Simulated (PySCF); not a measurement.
# TcMe(H2O)O3 ([CH3][Tc](=[O])(=[O])(=[O])<-[OH2], CH5O4Tc): shieldings with and without spin–orbit coupling

Geometry:
| atom | x (Å) | y (Å) | z (Å) |
| --- | --- | --- | --- |
| Tc1 | -0.040 | 0.172 | -0.076 |
| C2 | 0.135 | 0.194 | 1.978 |
| H3 | -0.858 | 0.379 | 2.412 |
| H4 | 0.831 | 0.995 | 2.262 |
| H5 | 0.519 | -0.783 | 2.305 |
| O6 | -0.210 | 0.015 | -2.695 |
| H7 | -0.726 | -0.793 | -2.806 |
| H8 | 0.691 | -0.239 | -2.932 |
| O9 | 1.539 | -0.139 | -0.538 |
| O10 | -0.601 | 1.713 | -0.370 |
| O11 | -1.141 | -1.068 | -0.301 |

Level of theory for the GIAO shieldings: PBE0/pcSseg-1 (x2c-TZVPall-2c with s functions decontracted on Tc), no solvent, Gaussian nuclear model, PBE0-D3(BJ)/def2-SVP geometry (PySCF 2.14.0).

Equivalent atoms are averaged.

Isotropic shieldings, SFX2C-1e:
| atoms | σ (ppm) |
| --- | --- |
| Tc1 | -2202 |
| O6 | 281.2 |
| O9/O10/O11 | -918.0 |
| C2 | 157.1 |
| H3/H4/H5 | 29.50 |
| H7/H8 | 31.15 |

Task: What does spin–orbit coupling add to each value?

Result: 
```tsv
atoms	place against the nearest atom past Zn	spin change	σ, full (ppm)
Tc1	itself	+462	-1740
O6	bonded	-1.1	280.1
O9/O10/O11	bonded	+5.8	-912.2
C2	bonded	+0.2	157.3
H3/H4/H5	2 bonds away	-0.22	29.28
H7/H8	2 bonds away	+0.07	31.22
```

Spin change: spin–orbit X2C less spin-free X2C; at a heavy nucleus it also holds the spin-dependent field terms, which shield all compounds of the element alike (a few ppm at F already). Among H and C the largest spin change is at H3/H4/H5 (2 bonds away): deshielded by 0.22 ppm, so its chemical shift rises against a spin-free estimate.

Task: How much does spin–orbit coupling lower the total energy, and what happens to the HOMO–LUMO gap?

Result: With screened-nuclear spin–orbit coupling the energy falls by 8.4 eV, nearly all of it in the cores of the heavy atoms; the gap goes from 5.68 to 5.65 eV.

Cost: of two timed runs behind this (inputs of 11 atoms), the shorter needed 54 s of wall time and the longer 3.4 min, on one thread of Arm Neoverse V1. The hosts were shared with other jobs.
